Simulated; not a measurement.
Consider the formal exchange of groups at the Si–O bond: trimethylsilanol + `[OH][Al]([F])[Cl]` → `C[Si](C)(C)[Al]([F])[Cl]` + hydrogen peroxide.

Isolated molecules relaxed with PBE0-D4/def2-TZVP; ΔE leaves out vibrations. CCSD(T)/CBS is the MP2 limit (def2-TZVPP, def2-QZVPP) plus CCSD(T) − MP2 in def2-TZVPP, frozen cores. This one scheme is used for every species. DFT in def2-TZVPP. One conformer a species, not always the lowest.

`C[Si](C)(C)O`:

```xyz
15

C     1.416   -1.034    0.251
Si    0.092    0.208   -0.197
C    -1.452   -0.701   -0.734
C    -0.268    1.344    1.233
O     0.624    1.207   -1.410
H     1.654   -1.688   -0.592
H     1.092   -1.672    1.079
H     2.338   -0.531    0.556
H    -1.256   -1.351   -1.593
H    -2.241    0.000   -1.017
H    -1.836   -1.333    0.073
H    -0.631    0.784    2.099
H    -1.029    2.080    0.962
H     0.632    1.886    1.534
H     0.864    0.801   -2.243
```

`[OH][Al]([F])[Cl]`:

```xyz
5

O    -1.161    0.280    0.511
Al    0.418   -0.125    0.122
F     1.444   -0.502    1.337
Cl    1.120   -0.167   -1.831
H    -1.820    0.514   -0.140
```

`C[Si](C)(C)[Al]([F])[Cl]`:

```xyz
16

C     1.430    1.025    0.645
Si   -0.033    0.035    0.010
C    -0.867    0.956   -1.402
C    -1.276   -0.232    1.394
Al    0.766   -2.138   -0.796
F    -0.263   -3.263   -1.431
Cl    2.786   -2.717   -0.739
H     1.934    0.511    1.467
H     2.169    1.195   -0.142
H     1.096    2.001    1.011
H    -1.246    1.918   -1.044
H    -0.172    1.154   -2.221
H    -1.711    0.391   -1.803
H    -0.827   -0.745    2.248
H    -2.130   -0.824    1.056
H    -1.654    0.733    1.745
```

`OO`:

Z-matrix (Å, degrees):
```
O
O 1 1.426
H 1 0.965 2 101.1
H 2 0.965 1 101.1 3 113.4
```

CCSD(T)/CBS gives +577.1 kJ/mol.

Another level gave +569.9 kJ/mol. Which?
A. CCSD(T)/def2-TZVPP
B. revPBE-D4/def2-TZVPP
C. ωB97X-V/def2-TZVPP
D. CCSD/def2-TZVPP

A. CCSD(T)/def2-TZVPP 569.9, revPBE-D4 512.8, ωB97X-V 555.8, CCSD/def2-TZVPP 578.8 kJ/mol.

Largest T1 diagnostic among the species: 0.011.

Leaving LDA and LC-ωPBE aside and taking each functional with its dispersion term where it has one, the values, not all of them listed here, spread over 71.3 kJ/mol, from revPBE-D4 to BHLYP-D4. LDA lies +21.1 kJ/mol from PBE without D4. In def2-TZVPP, CCSD(T) changes the Hartree–Fock value by −41.8 kJ/mol (the triples alone add −8.9 kJ/mol) and MP2 changes it by −11.9 kJ/mol.

CCSD(T)/CBS has its own doubt, a few kJ/mol and more with outer-core shells, so smaller differences from it don't rank the levels.

Wall times of runs on species here (4 to 16 atoms): revPBE-D4/def2-TZVPP single point (4 runs), 0.45 to 6.5 s each on 2 threads, plus one NVIDIA H100 GPU for one of the runs; BHLYP-D4/def2-TZVPP single point (4 runs), 0.5 to 8.5 s each on 2 threads, plus one NVIDIA H100 GPU for one of the runs; MP2/def2-QZVPP single point (2 runs), 6.5 to 8 s each on one NVIDIA H100 GPU, with 2 threads; PBE0-D4/def2-TZVP vibrational analysis (4 runs), 4 s to 2.3 min each on 2 threads, plus one NVIDIA H100 GPU for 2 of the runs. The processor was AMD EPYC 7R13 (where recorded). Some hosts and some GPUs were shared, and the program was a development build.
